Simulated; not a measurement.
The numbers below are computed, except where a source is named.
All-electron atom: V+ in [Ar] 3d4.

Code: a radial shooting solver on a logarithmic mesh with Libxc functionals. Model: scalar-relativistic Kohn-Sham, BLYP, spin-polarised, spherical densities, finite nucleus; open shells are filled with parallel spins first; Fermi nuclear charge, rms radius 3.6002 fm.

Energy parts (eV):
part                      energy
total                 -25826.832
kinetic                26067.686
electron-nucleus      -61406.877
Hartree                10752.164
exchange-correlation   -1239.805

Orbitals (lengths in bohr, moments of r in powers of bohr; <r^-3> diverges for s and p1/2; r(max) is where P^2 peaks):
orbital  occ.  eigenvalue (eV)   r(max)  <r^-3>       <r^4>   <1/r>
1s up       1        -5369.055  0.04349       -  0.00009065   22.84
1s down     1        -5369.072  0.04349       -  0.00009064   22.84
2s up       1        -604.6338   0.2556       -     0.02226   4.795
2s down     1        -603.5510   0.2555       -     0.02211   4.801
2p up       3        -505.3265   0.2079   310.7     0.01766   4.700
2p down     3        -504.4918   0.2078   311.5     0.01751   4.705
3s up       1         -73.8274   0.8212       -       1.823   1.477
3s down     1         -70.5419   0.8213       -       1.852   1.473
3p up       3         -47.8827   0.8480   35.99       2.800   1.337
3p down     3         -44.6709   0.8485   35.64       2.906   1.331
3d up       4          -9.7006   0.9150   2.316       26.88  0.9163
4s up       0          -9.8749    2.655       -       198.3  0.4164
4p up       0          -6.0052    3.298   2.216       542.8  0.3252

The highest occupied level is 3d up at -9.701 eV. The configuration is held as typed, so some empty levels lie below it. The spin density at the nucleus is -0.747 e/bohr^3 (1s -0.007, 2s -1.043, 3s 0.303). Summed over all electrons, <r^2> = 22.93 bohr^2, which gives a Langevin (diamagnetic) susceptibility term of -18.2 x 10^-6 cm^3/mol. The density falls to 0.001 e/bohr^3 at r = 3.63 bohr. The electron density at the nucleus is 9944 e/bohr^3 (large components only). For comparison, the ionisation energy in NIST's Atomic Spectra Database is 14.63 eV (measured). In exact Kohn-Sham theory the highest level is minus the ionisation energy, but local and semilocal functionals leave it too shallow, through self-interaction and a potential that decays too fast; potentials with the right tail come closer.

Run time: the run behind this needed 0.19 s (wall time) on one thread (processor not recorded).
